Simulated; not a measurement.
## Telling isomers of C4H4Be apart by their spectra

These gas-phase data were calculated for one isomer of C4H4Be at PBE0-D3(BJ)/def2-SVP (harmonic, unscaled wavenumbers; equilibrium rotational constants with average atomic masses):

- rotational constants: 13.03, 6.367, 4.277 GHz
- all wavenumbers above 1500 cm⁻¹: 3262, 3262, 3140, 3126, 1618, 1556
- dipole moment: 0.64 D (PBE0/def2-TZVPD)

Candidates:

(1) `[BeH][C]#CC=C`, a singlet
(2) `[Be]1[CH]=CC=[CH]1`, a singlet

Q: Which structure fits?

A: Candidate (2). No mode falls between 2050 and 2400 cm⁻¹, where the C≡C stretch of (1) would stand.

The same quantities for all candidates:

```tsv
	rotational constants (GHz)	wavenumbers above 1500 cm⁻¹	dipole (D)	E above the lowest, PBE0-D3(BJ)/def2-SVP (kcal/mol)
(1)	43.53, 2.363, 2.242	3287, 3180, 3170, 2262, 2186, 1696	1.82	3.1
(2)	13.03, 6.367, 4.277	3262, 3262, 3140, 3126, 1618, 1556	0.64	0.0
```

Harmonic stretches to hydrogen usually lie a few per cent above observed fundamentals. Programs: an electronic-structure code.

Run times: 6 timed runs behind this (inputs of 9 atoms) needed 9.3 s to 2.1 min of wall time each (median 18 s), on one thread of Arm Neoverse V1. The hosts were shared with other jobs. The program was a development build.
